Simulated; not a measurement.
Calculated with an electronic-structure code (gas phase, PBE0-D4/def2-TZVP geometries, no zero-point term in ΔE). CCSD(T)/CBS is the MP2 limit (def2-TZVPP, def2-QZVPP) plus CCSD(T) − MP2 in def2-TZVPP, frozen cores. This one scheme is used for every species. Functionals use def2-TZVPP. B3LYP here is the variant with VWN-RPA as its local correlation; programs differ in this. One conformer a species, not always the lowest.

Reaction (ligand exchange at a B–O bond): `C[SiH]([SiH3])BO` + NH₃ → `C[SiH]([SiH3])BN` + H₂O

```csv
level,ΔE (kJ/mol),difference from CCSD(T)/CBS
PBE-D4,-8.9,-0.3
r2SCAN-D4,-6.1,2.5
PBE0-D4,-9.5,-0.9
B3LYP-D4,-6.0,2.6
ωB97X-V,-4.5,4.1
ωB97M-V,-6.2,2.4
B2PLYP,-4.5,4.1
PBE,-7.4,1.2
r2SCAN,-5.6,3.0
PBE0,-8.1,0.5
B3LYP,-3.6,5.0
HF/def2-TZVPP,2.5,11.1
MP2/def2-TZVPP,-8.3,0.3
SCS-MP2/def2-TZVPP,-5.4,3.2
CCSD/def2-TZVPP,-5.2,3.4
CCSD(T)/def2-TZVPP,-6.2,2.4
HF/def2-QZVPP,2.5,11.1
MP2/def2-QZVPP,-9.6,-1.0
SCS-MP2/def2-QZVPP,-6.6,2.0
HF/CBS(def2),2.5,11.1
MP2/CBS(def2),-10.6,-2.0
CCSD/CBS(def2),-7.6,1.0
CCSD(T)/CBS,-8.6,0
```

Largest T1 diagnostic among the species: 0.014.

In def2-TZVPP, CCSD(T) changes the Hartree–Fock value by −8.7 kJ/mol (the triples alone add −1.0 kJ/mol) and MP2 changes it by −10.8 kJ/mol.

CCSD(T)/CBS has its own doubt, a few kJ/mol and more with outer-core shells, so smaller differences from it don't rank the levels.

Wall-clock times of runs on species here (3 to 15 atoms): B97M-V/def2-TZVPP single point (3 runs), 0.55 to 5.5 s each; CCSD(T)/def2-TZVPP single point (4 runs), 0.3 s to 16 min each. They ran on 2 to 4 threads of various AMD EPYC, Arm Neoverse and Intel Xeon processors (where recorded). Some hosts were shared with other jobs. The program was a development build.
